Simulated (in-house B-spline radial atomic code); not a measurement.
# TDHF excitations of the flerovium ion Fl²⁺

Method: TDHF. Computed with a B-spline radial code for spherical atoms: linear response of the closed shell [Rn] 5f14 6d10 7s2 with bare exchange (time-dependent Hartree-Fock); scalar-relativistic (spin-free one-electron X2C), finite nucleus, no spin-orbit coupling, no double excitations, S, P, D and F terms only; shells from n = 5 respond. Only terms of natural parity with L up to 3 were computed.

The configuration is carried over from the isoelectronic series.

Spin-orbit coupling is strong here, so these LS terms don't match observed levels.

Command:
```bash
python run_td.py task.json out
```
Settings (radii: box in bohr, nucleus in fm):
```
Z                        114
electrons                112
configuration            [Rn] 5f14 6d10 7s2
hamiltonian              x2c
method                   hf
box_radius               29.48
rms_radius               6.10357
intervals                72
```

Run time, properties included: 2.6 s on 1 thread of AMD EPYC 9R45 96-Core Processor (Zen 5) (shared host).

The lowest states, in the order of their Tamm-Dancoff energies; the method's threshold (minus the highest occupied level) is 33.95 eV. Labels give the largest channel, * marks a mixed state, and oscillator strengths are full-response dipole values. Energies in eV:

```
     state  full response  Tamm-Dancoff  oscillator strength
7s → 7p 3P              ?             ?                    -
7s → 7p 1P         14.538        14.711                 1.14
6d → 7p 3P         16.429        16.532                    -
6d → 7p 3F         16.575        16.750                    -
6d → 7p 1F         17.341        17.392                    -
6d → 7p 1P         18.239        18.414                 1.68
7s → 8s 3S         20.480        20.493                    -
7s → 8s 1S         21.034        21.070                    -
7s → 7d 3D         22.651        22.662                    -
7s → 7d 1D         22.916        22.924                    -
7s → 8p 3P              ?             ?                    -
7s → 8p 1P         24.420        24.447               0.0336
6d → 8s 3D         25.534        25.550                    -
7s → 6f 3F         25.668        25.689                    -
6d → 8s 1D         25.740        25.752                    -
7s → 6f 1F         25.933        25.940                    -
```

(1) Where does 7s → 7p 3P lie?

(2) Where does 7s → 8p 3P lie?

(3) How large is the singlet-triplet splitting of 7s → 7p (P terms) in Tamm-Dancoff?

(4) What polarisabilities and dispersion coefficient does the method give?

Answers

(1) At 11.799 eV in full response, 12.164 eV in Tamm-Dancoff.

(2) At 24.101 eV in full response, 24.124 eV in Tamm-Dancoff.

(3) 2.55 eV, from the unrounded values.

(4) Dipole 13.12 bohr³, quadrupole 37.82 bohr⁵, C6 120.7 hartree·bohr⁶ for two such species.
